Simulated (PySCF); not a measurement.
SMILES FC=C=C=C=C(F)C(F)(F)F, C6HF5

Geometry (Å), atoms numbered from 1 in this order:
```xyz
12

F     4.3086    0.5424   -0.9352
C     3.5211    0.5093    0.1263
C     2.2559    0.1464    0.0713
C     1.0232   -0.1940    0.0720
C    -0.2119   -0.5305    0.0712
C    -1.4916   -0.8285    0.0591
F    -1.9642   -2.0560    0.2320
C    -2.6033    0.1722   -0.1466
F    -3.3335   -0.1549   -1.2108
F    -3.4147    0.1875    0.9098
F    -2.1167    1.3916   -0.3245
H     4.0268    0.8136    1.0495
```

Level of theory: PySCF, TDDFT CAM-B3LYP/aug-cc-pVDZ circular dichroism and optical rotation, one conformer, IEF-PCM benzene (non-equilibrium linear response, no local-field factor). Geometry: PBE0-D3(BJ)/def2-SVP.

No stereocentre is labelled: unless the shape is locked (an allene, a helicene, a hindered biaryl), the mirror image is equally populated and a measured rotation or CD is zero.

(1) List the lowest 12 singlet excitations with oscillator and rotatory strengths.

## Answers

(1) Rotatory strengths R in 10⁻⁴⁰ esu² cm², velocity form and length form (origin at the centre of mass); f in length form.
```tsv
state	E (eV)	λ (nm)	f	R (velocity)	R (length)	main
1	3.56	348	0.0003	-0.7	-0.7	HOMO→LUMO 0.94
2	3.87	320	0.0002	-0.9	-1.2	HOMO−1→LUMO+1 0.94
3	4.70	264	0.002	0.0	0.0	HOMO−1→LUMO 0.51, HOMO→LUMO+1 0.47
4	5.60	221	2.428	-2.8	-2.6	HOMO→LUMO+1 0.49, HOMO−1→LUMO 0.46
5	6.52	190	0.002	+2.5	+2.6	HOMO−2→LUMO 0.71, HOMO→LUMO+2 0.16
6	6.72	184	0.001	-3.2	-3.6	HOMO→LUMO+2 0.63, HOMO−2→LUMO 0.11
7	6.76	183	0.0003	+2.4	+2.9	HOMO−3→LUMO+1 0.66, HOMO−1→LUMO+2 0.09
8	6.90	180	0.002	+0.9	+0.9	HOMO−1→LUMO+2 0.61, HOMO−3→LUMO+1 0.14
9	7.49	166	0.036	-2.2	-2.2	HOMO→LUMO+3 0.61, HOMO→LUMO+4 0.15
10	7.61	163	0.080	-4.5	-4.7	HOMO−3→LUMO 0.32, HOMO−2→LUMO+1 0.23
11	7.67	162	0.024	+6.8	+7.1	HOMO−1→LUMO+3 0.55, HOMO−1→LUMO+2 0.12
12	7.70	161	0.003	+1.4	+1.4	HOMO→LUMO+6 0.33, HOMO→LUMO+5 0.26
```

Among the states computed, the strongest CD band (largest |R|) is state 11. The largest dissymmetry factor in size, g = 4R/(D+G), with D and G the electric and magnetic dipole strengths, is +0.083 for state 7 (velocity form, f = 0.0003), among bands with |R| over 0.5. The mirror image has the same energies and oscillator strengths and all R with the opposite sign.

The PySCF run behind this (12 atoms in its input) took 2.1 min of wall time on one thread of Intel Xeon Platinum 8488C, with a peak memory of 1.3 GiB. The host was shared, so the time is rough.
